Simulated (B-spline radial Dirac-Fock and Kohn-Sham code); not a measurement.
# Lr⁵¹⁺: M5-N45N45 lines in intermediate coupling

System: lawrencium as Lr⁵¹⁺, configuration [Kr] 4d10 4f6.

Input of the calculation (task.json; shells as n, l, electrons):

```json
{"items": [{
  "Z": 103,
  "q": 51,
  "cfg": [[1, 0, 2], [2, 0, 2], [2, 1, 6], [3, 0, 2], [3, 1, 6], [3, 2, 10], [4, 0, 2], [4, 1, 6], [4, 2, 10], [4, 3, 6]],
  "A": 266,
  "rrms": 5.9465,
  "do": ["binding", "quiet", "double"]
}]}
```

Run with: `python xray_run.py task.json out`

The computed values come from a radial atomic solver: relaxed Dirac-Fock hole states (ΔSCF) with Breit and QED corrections and a finite nucleus. The two-hole levels come from diagonalising the Coulomb interaction among the jj configurations; intensities are independent-particle Coulomb rates. Kinetic energies are from the vacuum level. The model has no electron correlation. Open outer shells are spectators and are not coupled to the holes.

```
kinetic energy (eV)  J  leading jj holes (weight)  leading LS term (weight)
              493.3  0                N4N4 (1.00)                ³P0 (0.55)
              508.3  2                N4N4 (1.00)                ³F2 (0.64)
              594.1  4                N4N5 (1.00)                ¹G4 (0.84)
              595.0  1                N4N5 (1.00)                ³P1 (1.00)
              597.6  2                N4N5 (1.00)                ³P2 (0.51)
              603.6  3                N4N5 (1.00)                ³F3 (1.00)
              675.8  0                N5N5 (1.00)                ¹S0 (0.55)
              688.6  2                N5N5 (1.00)                ¹D2 (0.48)
              693.9  4                N5N5 (1.00)                ³F4 (0.84)
```

The intensity is shared as follows: 693.9 eV 26.8 %, 594.1 eV 21.2 %, 688.6 eV 19.0 %, 603.6 eV 10.3 %, 597.6 eV 9.9 %, 595.0 eV 6.4 %, 675.8 eV 5.7 %, 508.3 eV 0.5 %, 493.3 eV 0.2 %.

The strongest line, by its leading LS label ³F4, lies at 693.9 eV. The mean weight of the leading component is 1.00 in jj and 0.71 in LS coupling, so jj labels describe these levels better.
